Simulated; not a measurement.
Ligands exchanged one at a time, B CH3-H. Gas-phase values, no solvent. Strings in code marks are SMILES.

Quantity: redistribution energy (mixed species minus the weighted end members), in eV.

Case: 2 of 3 CH3 replaced by H: `BC`. The other species in the difference include `CB(C)C` (neutral, multiplicity 1). Geometry of `BC` (neutral, multiplicity 1, Å):

```xyz
7

B      0.8785     0.0717    -0.0321
C     -0.6655    -0.0710    -0.0596
H      1.4022     1.1473    -0.1759
H      1.5836    -0.8767     0.2028
H     -1.0461    -1.0738    -0.2979
H     -0.9505     0.1095     1.0016
H     -1.2022     0.6931    -0.6388
```

Q: What redistribution energy (mixed species minus the weighted end members) does frozen-core MP2/cc-pVTZ // PBE-D3(BJ)/def2-TZVP give?

A: 0.000 eV.
